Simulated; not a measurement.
Values are calculated unless marked as measured or tabulated.
The lawrencium ion Lr93+, configuration [He] 2p6 3d2 (not the ground configuration).

Level of theory: non-relativistic Kohn-Sham, PBE, spin-polarised, spherical densities, point nucleus; open shells are filled with parallel spins first (spin-orbit coupling, left out, can overturn this in heavy ions); relativity is left out, which matters for an element this heavy (a radial shooting solver on a logarithmic mesh with Libxc functionals).

Energy parts (hartree):
part                       energy
total                 -18961.1882
kinetic                18960.8133
electron-nucleus      -38689.8019
Hartree                  924.6781
exchange-correlation    -156.8777

Orbitals (lengths in bohr, moments of r in powers of bohr; r(max) is where P^2 peaks):
1s up: occ. 1; eigenvalue (hartree) -5052.807; <1/r> 102.5; r(max) 0.009739; <r^2> 0.0002866
1s down: occ. 1; eigenvalue (hartree) -5052.798; <1/r> 102.5; r(max) 0.009739; <r^2> 0.0002866
2p up: occ. 3; eigenvalue (hartree) -1164.819; <1/r> 24.86; r(max) 0.04012; <r^2> 0.003066
2p down: occ. 3; eigenvalue (hartree) -1163.998; <1/r> 24.88; r(max) 0.04010; <r^2> 0.003061
3d up: occ. 2; eigenvalue (hartree) -495.1793; <1/r> 10.67; r(max) 0.09368; <r^2> 0.01375
3d down: occ. 0; eigenvalue (hartree) -493.2050; <1/r> 10.68; r(max) 0.09364; <r^2> 0.01375

The highest occupied level is 3d up at -13474.5 eV. Virial ratio -V/T = 2.00002. The density falls to 0.001 e/bohr^3 at r = 0.37 bohr. Summed over all electrons, <r^2> = 0.04646 bohr^2, which gives a Langevin (diamagnetic) susceptibility term of -0.0368 x 10^-6 cm^3/mol. The electron density at the nucleus is 6.896e+05 e/bohr^3. The spin density at the nucleus is -3.444 e/bohr^3 (1s -3.444). Spin moment in Bohr magnetons: 2.

The run behind this took 0.06 s of wall time on one thread (processor not recorded).
